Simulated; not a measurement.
A set of 12 reactions (substitution), with CCSD(T)/CBS values in kJ/mol:

```json
{"reaction": "`CNC[SiH2]Cl` + HI → `Cl[SiH2]CI` + CH₃NH₂", "ΔE": "-40.1"}
{"reaction": "`C[Si](O)(F)[SiH3]` + `N=C=C=O` → `CN=C=C=O` + `O[SiH](F)[SiH3]`", "ΔE": "66.1"}
{"reaction": "`C=[C](N)[GaH][CH3]` + H₂Te → `C=C(N)[TeH]` + `[CH3][GaH2]`", "ΔE": "34.6"}
{"reaction": "`O[SiH2]C[SiH](O)O` + NH₃ → `NC[SiH](O)O` + `O[SiH3]`", "ΔE": "119.6"}
{"reaction": "`OCCBF` + `OCCO` → `OCCOCCO` + `BF`", "ΔE": "83.0"}
{"reaction": "`C=C(CC)CC` + `COC(=O)O` → `CCOC(=O)OC` + `C=CCC`", "ΔE": "42.5"}
{"reaction": "`CC([SiH3])[SiH2]F` + H–F → `CC(F)[SiH2]F` + SiH₄", "ΔE": "101.6"}
{"reaction": "`CC#CC=S` + `[OH][Al]([OH])[OH]` → `C[O][Al]([OH])[OH]` + `C#CC=S`", "ΔE": "90.5"}
{"reaction": "`OC[SiH](F)CF` + `O[SiH2][SiH3]` → `FCO[SiH2][SiH3]` + `OC[SiH2]F`", "ΔE": "33.8"}
{"reaction": "`C=C(C)CS` + NH₃ → `C=C(C)CN` + H₂S", "ΔE": "29.7"}
{"reaction": "`BC[SiH2]S` + H₂Se → `S[SiH2]C[SeH]` + BH₃", "ΔE": "74.3"}
{"reaction": "`CBC([SiH3])Cl` + `[OH][SnH]([OH])[OH]` → `C[O][SnH]([OH])[OH]` + `BC([SiH3])Cl`", "ΔE": "113.0"}
```

Computed with an electronic-structure code on PBE0-D4/def2-TZVP structures; ΔE is electronic, products minus reactants. CCSD(T)/CBS is the MP2 limit (def2-TZVPP, def2-QZVPP) plus CCSD(T) − MP2 in def2-TZVPP, frozen cores. This one scheme is used for every species. DFT in def2-TZVPP. B3LYP here is the variant with VWN-RPA as its local correlation; programs differ in this. Elements past krypton have def2 core potentials. For Ga, I, Se, Sn, Te outer-core shells are correlated without core-valence functions, which leaves a few kJ/mol of doubt a bond. Scalar relativity is left out up to krypton. Each species was taken in one conformer, which may not be the lowest.

Question: Give the mean, mean absolute and largest difference (level minus CCSD(T)/CBS, kJ/mol) for: r2SCAN-D4, B3LYP-D4, ωB97X-V, ωB97M-V, B2PLYP, r2SCAN, B3LYP, HF/def2-TZVPP, CCSD/def2-TZVPP, CCSD(T)/def2-TZVPP, HF/def2-QZVPP, SCS-MP2/def2-QZVPP, HF/CBS(def2), MP2/CBS(def2). (An estimate is asked.)

Answer: The calculation gave: 
```tsv
level	mean	mean absolute	largest
r2SCAN-D4	0.8	5.1	-15.2
B3LYP-D4	-3.4	5.5	-19.6
ωB97X-V	-3.5	6.1	-19.2
ωB97M-V	-0.1	3.5	-12.7
B2PLYP	-3.8	5.2	-18.9
r2SCAN	0.2	5.4	-17.4
B3LYP	-6.2	8.6	-32.9
HF/def2-TZVPP	-11.7	14.0	-37.3
CCSD/def2-TZVPP	-2.1	4.3	9.5
CCSD(T)/def2-TZVPP	-1.5	3.1	8.1
HF/def2-QZVPP	-12.1	14.0	-36.8
SCS-MP2/def2-QZVPP	-2.8	3.0	-6.0
HF/CBS(def2)	-12.1	14.0	-36.7
MP2/CBS(def2)	3.2	6.2	15.0
```

The largest T1 diagnostic in the set is 0.019, for `N=C=C=O` (customary mark 0.02).

CCSD(T)/CBS is a level of theory with its own doubt, and the functionals carry their triple-zeta basis error, so these figures describe this set and don't rank the functionals.

Wall times of runs on species here (2 to 18 atoms): PBE0-D4/def2-TZVPP single point (47 runs), 0.15 to 13 s each on 2 to 4 threads, plus one NVIDIA H100 GPU for 5 of the runs; B97M-V/def2-TZVPP single point (30 runs), 0.45 to 21 s each on 2 to 4 threads, plus one NVIDIA H100 GPU for one of the runs; MP2/def2-QZVPP single point (37 runs), 4 to 49 s each on 2 to 4 threads, plus one NVIDIA H100 GPU for 5 of the runs; CCSD(T)/def2-TZVPP single point (47 runs), 0.25 s to 17 min each on 2 to 4 threads, plus one NVIDIA H100 GPU for 7 of the runs. They ran on various AMD EPYC, Arm Neoverse and Intel Xeon processors (where recorded). Some hosts and some GPUs were shared, and the program was a development build.
